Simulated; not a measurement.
All-electron atom: In in [Kr] 4d10 5p1 6s2 (not the ground configuration). All-electron calculation, non-relativistic Kohn-Sham, r2SCAN, spin-unpolarised, spherical densities, point nucleus; meta-GGA in the generalised Kohn-Sham scheme; relativity is left out, which matters for an element this heavy. Program: a radial shooting solver on a logarithmic mesh with Libxc functionals.

Unscreened Slater integrals over Kohn-Sham orbitals (cm^-1). Empty in this configuration: 5s.

\begin{tabular}{lr}
integral & value \\ \hline
F0(6s,6s) & 30658 \\
F0(6s,5p) & 37490 \\
G1(6s,5p) & 4409.3 \\
F0(6s,4d) & 41019 \\
G2(6s,4d) & 1474.3 \\
F0(6s,4p) & 41370 \\
G1(6s,4p) & 870.67 \\
F0(6s,5s) & 38620 \\
G0(6s,5s) & 2166.6 \\
F0(5p,5p) & 63887 \\
F2(5p,5p) & 33806 \\
F0(5p,4d) & 81308 \\
F2(5p,4d) & 20557 \\
G1(5p,4d) & 7081.2 \\
G3(5p,4d) & 6163.0 \\
F0(5p,4p) & 82693 \\
F2(5p,4p) & 16326 \\
G0(5p,4p) & 3008.4 \\
G2(5p,4p) & 3828.7 \\
F0(5p,5s) & 70411 \\
G1(5p,5s) & 45601 \\
F0(4d,4d) & 173080 \\
F2(4d,4d) & 86728 \\
F4(4d,4d) & 56949 \\
F0(4d,4p) & 189400 \\
F2(4d,4p) & 95114 \\
G1(4d,4p) & 120750 \\
G3(4d,4p) & 74206 \\
F0(4d,5s) & 98499 \\
G2(4d,5s) & 12673 \\
F0(4p,4p) & 210930 \\
F2(4p,4p) & 110930 \\
F0(4p,5s) & 100890 \\
G1(4p,5s) & 6236.9 \\
F0(5s,5s) & 79853 \\
\end{tabular}

Derived for the open shells (J is the average intra-shell exchange parameter used in DFT+U). 5p: J = F2/5 = 6761 cm^-1.

Run time: the calculation behind this took 0.15 s of wall time on one thread (processor not recorded).
